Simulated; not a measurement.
Reactions of `N#CCOCF`.

Computed with an electronic-structure code on PBE0-D4/def2-TZVP structures; ΔE is electronic, products minus reactants. CBS: MP2 limit from def2 TZ/QZ plus the TZ coupled-cluster correction, frozen cores. This one scheme is used for every species, atoms too. DFT in def2-TZVPP. No spin–orbit coupling; open shells (•) take unrestricted orbitals. Spin–orbit coupling would lower the free atoms: a little for C, F, O. Bonds to Br, Se are less sure, by a few kJ/mol each and by 10 to 20 or more in all where they break to atoms, as the def2 sets lack core-valence functions. Scalar relativity is left out up to krypton. Each species was taken in one conformer, which may not be the lowest.

```
                                  reaction  PBE0-D4 (eV)  PBE-D4 (eV)  CCSD/CBS(def2) (eV)  r2SCAN-D4 (eV)
`N#CCOCF` + `C[SeH]` → `C[Se]C#N` + `COCF`         -0.04        -0.09                -0.01           -0.07
    `N#CCOCF` → 3 C• + F• + 4 H• + N• + O•         43.91        45.45                42.66           43.66
`N#CCOCF` + `C[SeH]` → `C[Se]CC#N` + `OCF`         -0.60        -0.61                -0.59           -0.58
         `N#CCOCF` + CH₄ → `CCOCC#N` + H–F         -0.14        -0.10                -0.21           -0.06
  `N#CCOCF` → `N#COCF` + `[CH2]` (triplet)          4.72         4.78                 4.74            4.51
         `N#CCOCF` + H–F → `FCOCF` + `C#N`          0.30         0.28                 0.28            0.22
                 `N#CCOCF` → `N/C=C1\OC1F`          0.90         0.80                 1.35            0.95
                  `N#CCOCF` → `N=C(O)C=CF`         -0.46        -0.53                -0.20           -0.49
        `N#CCOCF` + HBr → `N#CCBr` + `OCF`         -0.24        -0.26                -0.22           -0.21
           `N#CCOCF` + H₂ → `COCC#N` + H–F         -0.77        -0.70                -0.86           -0.68
```

(1) Give the CCSD(T)/CBS values in the same order. (An estimate is asked.)

Largest T1 diagnostic: 0.014, for `C#N`.

Results:

(1) Computed: -0.05, 43.57, -0.61, -0.23, 4.84, 0.29, 1.30, -0.25, -0.24, -0.83 eV.

Wall times of runs on species here (2 to 13 atoms): PBE-D4/def2-TZVPP single point (19 runs), 0.1 to 8 s each on 2 to 4 threads, plus one NVIDIA H100 GPU for one of the runs; r2SCAN-D4/def2-TZVPP single point (19 runs), 0.2 to 9.5 s each on 2 to 4 threads, plus one NVIDIA H100 GPU for one of the runs; PBE0-D4/def2-TZVP relaxation (19 runs), 0.15 s to 2.5 min each on 2 to 4 threads, plus one NVIDIA H100 GPU for one of the runs; PBE0-D4/def2-TZVP vibrational analysis (13 runs), 0.15 s to 5.5 min each on 2 to 4 threads. They ran on various AMD EPYC, Arm Neoverse and Intel Xeon processors (where recorded). Some hosts and some GPUs were shared, and the program was a development build.
